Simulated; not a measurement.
Results of a calculation; reference values are marked as such.
Correlation energies from several functionals, in hartree. Species: Ba2+ [Xe]; B3+ [He]; Be [He] 2s2; Cd2+ [Kr] 4d10. Code: a radial shooting solver on a logarithmic mesh with Libxc functionals. Model: non-relativistic Kohn-Sham, PBE, spin-polarised, spherical densities, point nucleus. Every spin shell is full or empty, so the densities are truly spherical. Functionals are evaluated on that one density, not self-consistently.

functional     Ba2+        B3+         Be     Cd2+
PW92        -5.2977   -0.16252   -0.22437  -4.4725
VWN5        -5.3202   -0.16340   -0.22511  -4.4923
Wigner      -2.9011   -0.10593   -0.18369  -2.4778
PBEsol      -3.3623  -0.059417   -0.10441  -2.8161
P86         -3.3760  -0.052683  -0.093238  -2.8154
PW91        -3.2157  -0.055216  -0.094175  -2.6922
OP (B88)    -2.7200  -0.069175  -0.099795  -2.3095
TPSS        -2.9787  -0.047363  -0.086894  -2.4933
revTPSS     -3.0123  -0.049735  -0.092460  -2.5215
r2SCAN      -2.9846  -0.042301  -0.083600  -2.4882
Tao-Mo      -2.8800  -0.032182  -0.064375  -2.4064

Timing: 4 timed runs behind this needed 0.05 to 0.19 s of wall time each, on one thread (processor not recorded).
